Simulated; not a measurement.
`OC(O)(O)O[SiH3]`, relaxed with RKS PBE-D4/def2-SVP in the Gaussian-basis code of the program from a rough embedded geometry. The force threshold is 0.03 eV/Å; the program also tests the step.

Total charge 0; spin multiplicity 1.

Start:

```xyz
12

O     0.720    0.096    1.380
C    -0.078    0.663    0.444
O     0.089    2.027    0.695
O    -1.389    0.394    0.683
O     0.297    0.353   -0.865
Si    0.321   -1.243   -1.356
H     1.243    0.809    1.683
H    -0.812    2.319    0.520
H    -1.366   -0.303    1.390
H     0.136   -1.289   -2.839
H     1.612   -1.819   -1.002
H    -0.773   -2.007   -0.734
```

```tsv
step	energy (eV)	largest force (eV/Å)	largest move (Å)
1	-17177.6867	3.321	0.000
2	-17178.0344	1.002	0.088
3	-17178.0972	0.321	0.086
4	-17178.1245	0.243	0.154
5	-17178.1524	0.223	0.169
6 (rejected)	-17178.1302	1.575	0.200
7	-17178.1754	0.224	0.100
8	-17178.1927	0.700	0.098
9	-17178.2263	0.189	0.150
10 (rejected)	-17178.2233	0.432	0.200
11	-17178.2351	0.072	0.100
12	-17178.2367	0.019	0.057
```

End:

```xyz
12

O     0.609   -0.093    1.409
C    -0.242    0.610    0.549
O    -0.050    1.969    0.802
O    -1.541    0.174    0.785
O     0.026    0.371   -0.801
Si    0.388   -1.202   -1.350
H     1.439    0.421    1.451
H    -0.440    2.443    0.042
H    -1.668    0.214    1.752
H     0.168   -1.134   -2.831
H     1.826   -1.551   -1.083
H    -0.515   -2.224   -0.725
```

It took 14 s on 4 threads of an Arm Neoverse V2 on a shared host, with 0.16 GiB of host memory at the peak.
